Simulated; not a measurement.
Cu(en)(ox) (C4H8CuN2O4). Charge 0, multiplicity 2. Geometry r2SCAN-D4/def2-SVP, basis def2-TZVP.

```xyz
19

Cu   -0.6502    0.0318    0.0422
N     0.8117    0.3202   -1.3903
C     2.1105    0.4216   -0.7117
C     2.1425   -0.5754    0.4466
N     0.9531   -0.3687    1.2831
H     0.7773   -0.4623   -2.0482
H     0.5647    1.1539   -1.9264
H     2.9701    0.2528   -1.3842
H     2.2046    1.4471   -0.3166
H     2.0994   -1.6031    0.0485
H     3.0913   -0.4825    1.0040
H     1.0671    0.4119    1.9342
H     0.7068   -1.1808    1.8519
O    -1.9346   -0.3149    1.3823
C    -3.1590   -0.1267    0.9429
O    -4.1574   -0.2935    1.6089
C    -3.2361    0.3411   -0.5471
O    -4.2967    0.5660   -1.0884
O    -2.0652    0.4615   -1.1319
```

```json
{"run": "A", "HOMO (eV)": "-5.94", "LUMO (eV)": "-2.42"}
{"run": "B", "HOMO (eV)": "-4.35", "LUMO (eV)": "-3.47"}
{"run": "C", "HOMO (eV)": "-4.80", "LUMO (eV)": "-3.48"}
{"run": "D", "HOMO (eV)": "-5.78", "LUMO (eV)": "-2.84"}
{"run": "E", "HOMO (eV)": "-4.44", "LUMO (eV)": "-3.59"}
{"run": "F", "HOMO (eV)": "-7.44", "LUMO (eV)": "-1.44"}
```

B3LYP takes the VWN-RPA correlation. Single mean-field runs in def2-TZVP are fitted with def2-universal-jkfit.

HOMO and LUMO are taken over both spins.

Question: The runs used B3LYP, CAM-B3LYP, PBE, PBE0, r2SCAN, revPBE. Estimate which is which.

Answer: A PBE0 (25 % exact exchange); B revPBE (0 % exact exchange); C r2SCAN (0 % exact exchange); D B3LYP (20 % exact exchange); E PBE (0 % exact exchange); F CAM-B3LYP (range-separated). Exact exchange lowers occupied and raises empty levels; among semilocal functionals meta-GGAs tend to open the gap a little, and such runs are hard to tell apart. The gap grows from 0.85 eV (PBE) to 6.00 eV (CAM-B3LYP).

Cost: 6 timed runs behind this (inputs of 19 atoms) took 3 to 4.7 s of wall time each (median 3.4 s), on one NVIDIA H100 GPU, with 2 threads of AMD EPYC 7R13. For example: r2SCAN-D4/def2-TZVP single point, 3.5 s. Launch command: `dft run in.yaml --threads 2 --pin off --events-out ev --progress --plain --max-ram 22528MiB --backend cuda --devices 0, --max-vram 18GiB`. The hosts and some GPUs were shared with other jobs. The program was a development build.
